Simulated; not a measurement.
Species: Cm. Configuration: [Rn] 5f7 6d1 7s2. All-electron calculation, scalar-relativistic Kohn-Sham, exchange-only B88, spin-polarised, spherical densities, point nucleus; open shells are filled with parallel spins first (spin-orbit coupling, left out, can overturn this in heavy ions). Program: a radial shooting solver on a logarithmic mesh with Libxc functionals.

Normalised radial functions P(r) = r R(r), r in bohr:

r           6p up    5f up
0.002728   0.0126   0.0000
0.003201   0.0161   0.0000
0.003787   0.0208   0.0000
0.00448    0.0267   0.0000
0.005257   0.0337   0.0000
0.006219   0.0429   0.0000
0.007298   0.0535   0.0001
0.008633   0.0668   0.0001
0.01021    0.0825   0.0002
0.01198    0.0993   0.0003
0.01418    0.1185   0.0006
0.01664    0.1370   0.0010
0.01968    0.1549   0.0018
0.02328    0.1682   0.0033
0.02732    0.1730   0.0056
0.03232    0.1651   0.0096
0.03792    0.1410   0.0160
0.04486    0.0949   0.0266
0.05264    0.0309   0.0422
0.06227   -0.0524   0.0670
0.07367   -0.1395   0.1029
0.08645   -0.2069   0.1498
0.1023    -0.2371   0.2133
0.12      -0.2068   0.2857
0.142     -0.1048   0.3676
0.1679     0.0519   0.4425
0.1971     0.2092   0.4897
0.2331     0.3184   0.4921
0.2736     0.3131   0.4306
0.3236     0.1699   0.2879
0.3798    -0.0646   0.0815
0.4492    -0.3229  -0.1873
0.5314    -0.4776  -0.4707
0.6236    -0.4472  -0.7108
0.7377    -0.2152  -0.8902
0.8657     0.1325  -0.9699
1.024      0.5138  -0.9579
1.211      0.7969  -0.8676
1.422      0.9137  -0.7361
1.682      0.8742  -0.5794
1.973      0.7265  -0.4349
2.334      0.5229  -0.3034
2.762      0.3292  -0.1996
3.241      0.1864  -0.1267
3.834      0.0887  -0.0737
4.499      0.0374  -0.0410
5.322      0.0125  -0.0203
6.245      0.0036  -0.0094
7.387      0.0008  -0.0037
8.739      0.0001  -0.0013
10.26      0.0000  -0.0004
12.13      0.0000  -0.0001
14.24      0.0000  0.0000
16.84      0.0000  0.0000

6p up: eigenvalue -26.222 eV, 4 radial nodes at r = 0.0562, 0.159, 0.365, 0.817 bohr, <r> = 1.67 bohr, 90 % of the charge inside 2.42 bohr. 5f up: eigenvalue -7.323 eV, 1 radial node at r = 0.401 bohr, <r> = 1.22 bohr, 90 % of the charge inside 1.96 bohr.

Cost: the calculation behind this took 0.39 s of wall time on one thread (processor not recorded).
